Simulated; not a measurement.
Values are calculated unless marked as measured or tabulated.
U11+, 81 electrons, occupied as [Hg] 6p1. Code: a radial shooting solver on a logarithmic mesh with Libxc functionals. Model: Dirac Kohn-Sham, PBE, spin-unpolarised, spherical densities, finite nucleus; open shells fill j = l - 1/2 first; Fermi nuclear charge, rms radius 5.8571 fm.

Normalised radial functions P(r) = r R(r) (large component), r in bohr:

r           5p1/2    5d3/2    6p1/2
0.001298   0.0328   0.0001   0.0167
0.001731   0.0432   0.0002   0.0220
0.002309   0.0575   0.0005   0.0292
0.003079   0.0770   0.0009   0.0391
0.004107   0.1038   0.0017   0.0528
0.005434   0.1391   0.0033   0.0707
0.007247   0.1870   0.0065   0.0950
0.009666   0.2472   0.0128   0.1256
0.01289    0.3167   0.0251   0.1609
0.0172     0.3837   0.0481   0.1948
0.02293    0.4228   0.0893   0.2144
0.03059    0.3922   0.1579   0.1984
0.0408     0.2437   0.2598   0.1223
0.05441   -0.0412   0.3852  -0.0231
0.07258   -0.3881   0.4886  -0.1989
0.0968    -0.5877   0.4774  -0.2968
0.1291    -0.3849   0.2474  -0.1864
0.1722     0.2345  -0.2008   0.1334
0.2297     0.7957  -0.6334   0.4029
0.3063     0.6263  -0.6541   0.2668
0.4086    -0.3352  -0.0743  -0.2581
0.5406    -1.2543   0.7515  -0.6088
0.721     -1.3995   1.2588  -0.2834
0.9616    -0.8513   1.1132   0.5262
1.283     -0.2950   0.6058   1.0311
1.711     -0.0538   0.1960   0.8334
2.282     -0.0044   0.0334   0.3468
3.043     -0.0001   0.0025   0.0678
4.059     0.0000   0.0001   0.0051

5p1/2: eigenvalue -407.43 eV, 3 radial nodes at r = 0.0525, 0.156, 0.375 bohr, <r> = 0.690 bohr, 90 % of the charge inside 0.979 bohr. 5d3/2: eigenvalue -260.37 eV, 2 radial nodes at r = 0.153, 0.419 bohr, <r> = 0.843 bohr, 90 % of the charge inside 1.22 bohr. 6p1/2: eigenvalue -167.15 eV, 4 radial nodes at r = 0.0523, 0.155, 0.359, 0.803 bohr, <r> = 1.41 bohr, 90 % of the charge inside 1.96 bohr.

Cost: the calculation behind this took 0.17 s of wall time on one thread (processor not recorded).
